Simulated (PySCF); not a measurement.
Ga(H)(Cl)(vinyl) (C₂H₄ClGa), SMILES C=[CH][GaH][Cl]. Heavy atoms are numbered as in [GaH:1]([Cl:3])[CH:4]=[CH2:5]. Hydrogens are named by the atom that carries them.

Coordinates come from a TPSSh-D3(BJ)/def2-SVP optimisation. The values are those of a single conformer.

All values below come from B3LYP/def2-TZVP (PySCF).

ESP charges are fitted to the potential on shells at 1.4 to 2.0 van der Waals radii. Atomic charges (e), one atom of each kind:

```tsv
atom	Mulliken	IAO	Löwdin	ESP fit	meta-Löwdin
Ga1 (GaH)	0.43	0.69	0.10	0.61	0.52
H on Ga1	-0.06	-0.13	-0.09	-0.17	-0.07
Cl3	-0.32	-0.34	0.13	-0.31	-0.32
C4 (CH)	-0.21	-0.43	-0.35	-0.25	-0.32
C5 (CH2)	-0.22	-0.23	-0.18	-0.33	-0.18
H on C4	0.13	0.15	0.14	0.12	0.12
H on C5	0.12	0.15	0.12	0.18	0.12
```
